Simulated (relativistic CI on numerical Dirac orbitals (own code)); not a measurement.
**Pa XXXV: what numerical and physical settings do to a radial Dirac CI calculation**

Reference input:

```
atom Pa  Z=91  charge=34  electrons=57
nucleus A=231  rms_radius_fm=5.6995
hamiltonian dirac-coulomb  breit=on  qed=on  c_scale=1
orbitals kli  potential=per-configuration
slater_scale 1
correlation none
mixing on
grid step=0.0125 r_max=5.8
scf mixing=0.4 start=green max_iterations=150 tolerance=2e-08 node_fill=0.05
configurations
  [Kr] 4d10 4f11
  [Kr] 4d10 4f10 5s
end
```

Computed lowest total energy -26631.41161 Ha, first excitation 37249.6 cm⁻¹, 22 SCF steps. Runs with settings changed; * marks those that are bad on purpose (the QED terms keep the true α when c is scaled):

```csv
Changed,Outcome,Lowest level,ΔE (Ha),First excitation (cm⁻¹),SCF steps,Message
"end of the grid at 8.7 bohr, Breit term off, speed of light × 1.25",converged,4f¹¹ ⁴I°15/2,906,37230.8,22,
"iteration limit 30, QED terms off, node fill of the KLI weights 0.5",converged,4f¹¹ ⁴I°15/2,-25.3,36999.4,22,
"iteration limit 20, Slater scale 0.6, node fill of the KLI weights 0",converged,4f¹¹ ⁴I°15/2,0.15,21800.2,22,
"start potential thomas-fermi, QED terms off, grid step 0.02",converged,4f¹¹ ⁴I°15/2,-25.3,37268.1,20,
node fill of the KLI weights 5 *,converged,4f¹¹ ⁴I°15/2,0.462,36280.6,22,
end of the grid at 0.87 bohr *,not converged,,,,11,orbital 3s not found
```
